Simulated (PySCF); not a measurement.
**Spectroscopy problems**

PySCF 2.14.0 with density-fitted response routines calculation with GFN2-xTB geometry and shielding tensors at PBE0/pcSseg-1 (GIAO); one conformer, equivalent nuclei averaged, relativity neglected, in vacuum.

References, each an isolated molecule treated in the same way: ¹H (31.72 ppm) and ¹³C (186.93 ppm) vs TMS. Splittings of carbon signals by F and P are missing where no couplings were computed. Where no couplings were computed, multiplicities follow the n + 1 count of equivalent neighbours, and m marks all less simple cases (inequivalent or close neighbours, rings, F or P nearby). Shifts are as computed. Against solution values, carbons near 30 ppm lie about +3 ppm off and those near 130 ppm about +5 ppm. Of 1211 compounds with measured shifts, 218 miss one by over three times the rms of a fit or turn the order of signals round; such compounds aren't used in these exercises.

Question: C$_{7}$H$_{8}$F$_{4}$O. ¹H NMR (300 MHz, computed): δ 7.53 (m, 1H), 3.56 (m, 1H), 1.16 (d, 6H). ¹³C{¹H} NMR (computed): δ 175.6 (CH), 159.8 (C), 131.9 (C), 122.3 (C), 32.6 (CH), 23.9 (CH3). What is it?

Answer: `CC(C)/C=C(/C(=O)F)C(F)(F)F`. Rings plus π bonds: 2 (no ring in the answer). 6 carbon signals for 7 carbons: some carbons are equivalent by symmetry or fast rotation. Carbon types of the structure: 3 × C, 2 × CH, 2 × CH3, which accounts for all hydrogens. δC 175.6: β carbon of a C=C–C=O unit; conjugation with the carbonyl draws π density from the β position. δC 159.8: carbonyl carbon. δC 131.9: CF3 carbon; 3 electronegative neighbours deshield it. δC 122.3: α carbon of a C=C–C=O unit; the olefinic region.

This is the structure that produced the data.

Question: C$_{5}$H$_{6}$F$_{3}$P. ¹H NMR (400 MHz, computed): δ 2.21 (s, 3H), 1.62 (m, 3H). ¹³C{¹H} NMR (computed): δ 141.4 (C), 114.3 (C), 78.7 (C), 12.9 (CH3), 6.1 (CH3). Identify the compound.

Answer: `FC(P(C#CC)C)(F)F`. 5 carbon signals for 5 carbons: no two carbons are equivalent. Carbon types of the structure: 3 × C, 2 × CH3, which accounts for all hydrogens. δC 141.4: CF3 carbon; 3 electronegative neighbours deshield it. δC 114.3, 78.7: alkyne carbon. δC 6.1: propargylic methyl carbon; a saturated carbon with 1 carbon neighbour and no heteroatom attached. δH 1.62: hydrogen on a methyl carbon bonded to P.

This is the structure that produced the data.

Cost: of two timed runs behind this (PBE0/pcSseg-1 NMR shielding; inputs of 15 to 20 atoms), the shorter took 84 s of wall time and the longer 2.9 min, on one thread (processor not recorded).
